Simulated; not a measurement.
The gradient vanishes at this geometry of [W(O)2Cl]+ (point group C1).

```xyz
4

W      0.1516     0.2173     0.2377
O      1.6462    -0.6245    -0.3497
O     -0.6293    -0.8423     1.2936
Cl    -1.1684     1.2494    -1.1816
```
Charge +1, spin multiplicity 3.

Question: Minimum or saddle, according to r2SCAN/def2-TZVP with def2 ECPs, unrestricted as run?

Answer: Minimum. Harmonic wavenumbers (cm⁻¹): 108, 154, 219, 466, 580, 999. At this level the state lies 189.0 kJ/mol above the end found at multiplicity 1. At this point <S²> = 2.02. Spin–orbit coupling is left out, which matters for heavy atoms.
